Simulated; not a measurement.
All-electron atom: Th LV in [Kr]. Method: scalar-relativistic Kohn-Sham, PBE, spin-polarised, spherical densities, finite nucleus; Fermi nuclear charge, rms radius 5.7848 fm; computed with a radial shooting solver on a logarithmic mesh with Libxc functionals.

Radial electron density D(r) = 4 pi r^2 rho(r):

r (bohr),D(r) (e/bohr)
0.001624,36.54
0.002048,47.99
0.002603,62.27
0.003309,78.59
0.004207,95.80
0.005305,111.4
0.006744,123.6
0.008573,129.2
0.01081,127.1
0.01374,119.7
0.01747,114.3
0.02221,120.5
0.02801,140.7
0.03561,165.6
0.04527,172.7
0.05709,153.1
0.07258,129.3
0.09226,135.5
0.1173,156.1
0.1479,137.5
0.188,81.52
0.239,49.16
0.3015,42.81
0.3832,25.33
0.4872,6.617
0.6193,0.6385
0.781,0.02114
0.9929,0.0001447

D(r) has 3 maxima, at r = 0.00899, 0.0428, 0.122 bohr, and minima at 0.0178, 0.0786 bohr, inside which lie 1.84, 10.81 electrons.

Timing: the calculation behind this took 0.19 s (wall time) on one thread (processor not recorded).
